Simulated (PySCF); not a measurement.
# Spin–spin coupling constants

Geometry:
```tsv
atom	x (Å)	y (Å)	z (Å)
Cu1	0.020	-0.483	0.183
As2	0.049	-0.663	2.426
H3	1.032	0.164	3.223
H4	0.324	-1.988	3.100
H5	-1.187	-0.300	3.218
O6	-0.004	-0.440	-1.599
C7	-0.022	0.653	-2.427
H8	-0.936	1.288	-2.332
H9	0.011	0.343	-3.494
H10	0.839	1.350	-2.294
```

Method: PBE/pcJ-1 (pcSseg-1 on As, pcSseg-1 on Cu) (without the spin–dipole term)//PBE0-D3(BJ)/def2-SVP, PySCF 2.14; isolated molecule, single conformer, non-relativistic. Couplings are averaged over pairs made equivalent by symmetry, fast rotation or ring inversion, so a value needn't be that of the named pair in this geometry, while other rotamers aren't included; one pair stands for each set, and the list holds those of at least 1.5 Hz over up to four bonds, among pairs with at least one H or C atom (others weren't computed).

Isotopes: 13C, 1H, 17O. Couplings to quadrupolar nuclei such as 17O and 33S are rarely resolved in practice.

```json
{"pair": "O6, C7", "bonds": "1", "J (Hz)": "?"}
{"pair": "C7, H8", "bonds": "1", "J (Hz)": "125.6"}
{"pair": "H3, H4", "bonds": "2", "J (Hz)": "-7.6"}
{"pair": "O6, H8", "bonds": "2", "J (Hz)": "-6.6"}
{"pair": "H8, H9", "bonds": "2", "J (Hz)": "?"}
```

Task: Estimate the withheld couplings, with signs.

Result: 
- 1J(O6,C7) = 28.5 Hz (bond length 1.371 Å)
- 2J(H8,H9) = -9.8 Hz

Relativistic effects of the heavier atoms present are left out.

Timing: the PySCF run behind this (10 atoms in its input) took 34 s (wall time) on one thread of Arm Neoverse V1, with a peak memory of 0.83 GiB. The host was shared with other jobs.
